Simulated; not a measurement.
The radon ion Rn38+, 48 electrons, occupied as [Kr] 4d10 4f2. Calculated with a radial shooting solver on a logarithmic mesh with Libxc functionals: scalar-relativistic Kohn-Sham, BLYP, spin-polarised, spherical densities, finite nucleus; open shells are filled with parallel spins first (spin-orbit coupling, left out, can overturn this in heavy ions); Fermi nuclear charge, rms radius 5.6915 fm.

Radial electron density D(r) = 4 pi r^2 rho(r):

| r (bohr) | D(r) (e/bohr) | spin D(r) |
|---|---|---|
| 0.001845 | 35.03 | -0.000205 |
| 0.002384 | 47.52 | -0.000274 |
| 0.003079 | 62.70 | -0.000356 |
| 0.003977 | 79.87 | -0.000446 |
| 0.005138 | 97.28 | -0.000537 |
| 0.006637 | 112.0 | -0.000627 |
| 0.008573 | 120.6 | -0.000732 |
| 0.01107 | 120.7 | -0.000923 |
| 0.01431 | 113.9 | -0.00135 |
| 0.01848 | 107.7 | -0.00220 |
| 0.02387 | 113.5 | -0.00353 |
| 0.03083 | 135.4 | -0.00465 |
| 0.04015 | 160.8 | -0.00310 |
| 0.05186 | 163.4 | 0.00833 |
| 0.067 | 142.2 | 0.0547 |
| 0.08654 | 131.9 | 0.222 |
| 0.1118 | 149.0 | 0.741 |
| 0.1444 | 145.6 | 1.99 |
| 0.1865 | 97.17 | 4.12 |
| 0.241 | 69.33 | 6.33 |
| 0.3113 | 79.58 | 6.76 |
| 0.4021 | 62.25 | 4.59 |
| 0.5194 | 22.74 | 1.78 |
| 0.6709 | 3.410 | 0.339 |
| 0.8667 | 0.1796 | 0.0262 |
| 1.119 | 0.002701 | 0.000633 |

D(r) has 4 maxima, at r = 0.00974, 0.0467, 0.126, 0.321 bohr, and minima at 0.0192, 0.0825, 0.241 bohr, inside which lie 1.86, 10.97, 29.37 electrons.

Time and hardware: the calculation behind this needed 0.19 s of wall time on one thread (processor not recorded).
